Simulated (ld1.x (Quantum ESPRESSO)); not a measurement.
## Reading a pseudo-wave (polonium)

Columns: radius, all-electron u(r) and pseudo u(r) of the 6s shell (level -17.41 eV) of polonium in the configuration [Xe] 4f14 5d10 6s1.5 6p4.5; PBE, scalar-relativistic, TM scheme, ld1.x (Quantum ESPRESSO) 7.5.

```
r (bohr)  all-electron   pseudo
   0.123        0.1989  -0.1864
   0.245       -0.2246  -0.3056
   0.368       -0.1558  -0.3282
   0.490        0.2137  -0.2797
   0.613        0.4147  -0.2158
   0.735        0.3782  -0.1760
   0.858        0.1916  -0.1737
   0.980       -0.0485  -0.2185
   1.103       -0.2838  -0.3256
   1.225       -0.4796  -0.4818
   1.348       -0.6289  -0.6289
   1.470       -0.7300  -0.7300
   1.593       -0.7907  -0.7907
   1.715       -0.8176  -0.8176
   1.838       -0.8188  -0.8188
   1.960       -0.8009  -0.8009
   2.083       -0.7693  -0.7693
   2.205       -0.7289  -0.7289
   2.328       -0.6825  -0.6825
   2.450       -0.6336  -0.6336
   2.573       -0.5833  -0.5833
   2.695       -0.5340  -0.5340
   2.818       -0.4859  -0.4859
   2.940       -0.4405  -0.4405
   3.063       -0.3973  -0.3973
   3.185       -0.3575  -0.3575
```

**Question.** How many radial nodes do the two functions have?

**Answer.** The all-electron 6s function has n − l − 1 = 5 (the table is too coarse to show those close to the nucleus); the pseudo-wave has 0, since the states of the same l below it are removed with the core.

**Question.** At about which radius was the pseudo-wave matched?

**Answer.** 1.35 bohr, where the columns begin to agree (steps of 0.12 bohr).

**Question.** Is the pseudo-wave norm-conserving?

**Answer.** Yes: the TM scheme keeps the norm inside the radius equal to the all-electron one, which fixes the energy derivative of the logarithmic derivative at the level.

Run time: the calculation behind this took 4.6 s (wall time) on one thread (processor not recorded).
